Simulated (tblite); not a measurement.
Compound: C₆H₈N₂OSi.
Cartesian coordinates in Å at the GFN2-xTB level; atoms count from 1:
```
atom  x, y, z in Å
N1     0.7206   -1.7127    2.0427
C2     1.3080   -1.2320    1.1879
C3     2.0072   -0.6205    0.0884
C4     1.0096   -0.2318   -1.0208
C5     0.0217    0.7637   -0.5193
C6     0.1664    2.1706   -0.4772
N7    -0.8790    2.7314    0.0624
O8    -1.7314    1.7363    0.3933
C9    -1.2099    0.5467    0.0549
Si10  -2.2495   -0.9692    0.4625
H11    2.5286    0.2681    0.4562
H12    2.7473   -1.3272   -0.2970
H13    0.4871   -1.1259   -1.3657
H14    1.5687    0.1927   -1.8575
H15    0.9831    2.7712   -0.8255
H16   -2.2512   -1.1566    1.9063
H17   -1.6455   -2.0975   -0.2465
H18   -3.5906   -0.7010   -0.0568
```

Level: GFN2-xTB in tblite, geometry and Hessian alike; calculated harmonic values, unscaled, isolated species. This tight-binding method is rough: wavenumbers can miss measured ones by several per cent, in bad cases by 10 to 20. Modes of hydrogen on silicon can be 10 to 20 % off. One conformer, not necessarily the lowest.

Harmonic wavenumbers (cm⁻¹): 39.0, 61.0, 98.8, 123.1, 143.1, 166.0, 201.1, 313.0, 371.0, 386.7, 466.9, 527.7, 552.1, 564.6, 643.2, 654.3, 686.0, 754.0, 773.0, 789.3, 855.9, 862.5, 918.5, 930.3, 992.1, 1002.5, 1042.7, 1092.2, 1118.2, 1144.1, 1172.2, 1182.0, 1293.2, 1314.0, 1392.5, 1424.0, 1456.3, 1469.3, 1585.1, 2273.1, 2278.9, 2339.3, 2412.5, 2957.1, 2967.5, 2980.9, 2995.3, 3174.1.

A = 1424, B = 1086, C = 737.9 MHz; mass 152.041 u (most abundant isotopes); point group C1, symmetry number 1.

Problem. Zero-point energy?

Solution. ½Σν̃ = 27470 cm⁻¹ = 78.54 kcal/mol.

Problem. Entropy at 273.15 K, 1 bar (ideal gas, RRHO, classical rotation)?

Solution. Translation 40.56, rotation 29.76, vibration 29.70: S = 100.0 cal/(mol K).

Problem. And Cp and H(273.15 K) − H(0)?

Solution. Cp = 38.08 cal/(mol K), of which vibrations give 30.14 (their classical limit is 48 R = 95.4); H(273.15 K) − H(0) = 6.38 kcal/mol without the zero-point energy, 4.20 from vibrations.

Problem. Blend soft modes into free rotors: weight 1/[1 + (100 cm⁻¹/ν̃)⁴] for the oscillator and the rest for a rotor with moment μB/(μ + B), μ = h/(8π²ν), B = 10⁻⁴⁴ kg m². What vibrational entropy results?

Solution. 27.04 cal/(mol K) in place of 29.70, which changes −T·S at 273.15 K by +0.73 kcal/mol.

Problem. Which modes carry the vibrational entropy at 273.15 K?

Solution. 39.0 cm⁻¹: 5.14; 61.0 cm⁻¹: 4.25; 98.8 cm⁻¹: 3.31; 123.1 cm⁻¹: 2.88; 143.1 cm⁻¹: 2.60; 166.0 cm⁻¹: 2.32 cal/(mol K); the other 42 give 9.22 together.

Problem. What must be added to the electronic energy to get the Gibbs energy at 273.15 K and 1 bar?

Solution. ZPE + [H(273.15 K) − H(0)] − T·S = 78.54 + 6.38 − 27.32 = 57.60 kcal/mol.

Hindered rotation and anharmonicity are outside this model. Other conformers, if any are populated, would add a mixing term that is left out. The structure is chiral; the term R ln 2 for an equal mix with its mirror image is left out.

The run took 1.3 s wall on one thread of an Arm Neoverse N1, shared host. The figure is for the frequency step alone.
